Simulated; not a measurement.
Reactions of C2H8OSi, SMILES `CC[SiH2]O`.

Calculated with an electronic-structure code (gas phase, PBE0-D4/def2-TZVP geometries, no zero-point term in ΔE). CCSD(T)/CBS is the MP2 limit (def2-TZVPP, def2-QZVPP) plus CCSD(T) − MP2 in def2-TZVPP, frozen cores. This one scheme is used for every species. Functionals use def2-TZVPP. B3LYP here is the variant with VWN-RPA as its local correlation; programs differ in this. No spin–orbit coupling; open shells (•) take unrestricted orbitals. Elements past krypton have def2 core potentials. For Ga, Se, Te outer-core shells are correlated without core-valence functions, which leaves a few kJ/mol of doubt a bond. Scalar relativity is left out up to krypton. One conformer a species, not always the lowest.

```
                                                          reaction  CCSD(T)/CBS(def2) (kcal/mol)
                        `CC[SiH2]O` + H₂Te → `CC[SiH2][TeH]` + H₂O                           4.5
                           `CC[SiH2]O` + `BN` → `BN[SiH2]O` + `CC`                         -15.6
                 `CC[SiH2]O` + `[SiH3]P` → `O[SiH2]P[SiH3]` + `CC`                          -8.8
`CC[SiH2]O` + `C[NH][GaH][CH3]` → `CC[N](C)[GaH][CH3]` + `O[SiH3]`                             ?
    `CC[SiH2]O` + `[NH2][GaH][OH]` → `[NH2][GaH][O][SiH2]O` + `CC`                             ?
                         `CC[SiH2]O` + `[OH]`• → `CC[SiH]O`• + H₂O                         -27.8
                      `CC[SiH2]O` + `[SiH3]`• → `CC[SiH]O`• + SiH₄                           1.5
                   `CC[SiH2]O` + `BN=CO` → `B/N=C\OCC` + `O[SiH3]`                          19.4
                        `CC[SiH2]O` + H₂Se → `CC[SiH2][SeH]` + H₂O                             ?
                               `CC[SiH2]O` + H₂ → `C[SiH2]O` + CH₄                         -18.9
```

Task: Fill in the missing values. (Best estimate.)

Result: The calculation gave: `CC[SiH2]O` + `C[NH][GaH][CH3]` → `CC[N](C)[GaH][CH3]` + `O[SiH3]`: +13.4 kcal/mol; `CC[SiH2]O` + `[NH2][GaH][OH]` → `[NH2][GaH][O][SiH2]O` + `CC`: -33.8 kcal/mol; `CC[SiH2]O` + H₂Se → `CC[SiH2][SeH]` + H₂O: +4.5 kcal/mol.

Largest T1 diagnostic: 0.015, for `BN=CO`.

Wall times of runs on species here (2 to 18 atoms): PBE0-D4/def2-TZVPP single point (25 runs), 0.05 to 13 s each on 2 to 4 threads, plus one NVIDIA H100 GPU for one of the runs; PBE0-D4/def2-TZVP relaxation (25 runs), 0.15 s to 2.2 min each on 2 to 4 threads, plus one NVIDIA H100 GPU for one of the runs; MP2/def2-QZVPP single point (13 runs), 4.3 to 38 s each on 2 to 4 threads, plus one NVIDIA H100 GPU for one of the runs; PBE0-D4/def2-TZVP vibrational analysis (19 runs), 0.15 s to 2.4 min each on 2 to 4 threads. They ran on various AMD EPYC, Arm Neoverse and Intel Xeon processors (where recorded). Some hosts and some GPUs were shared with other jobs. The program was a development build.
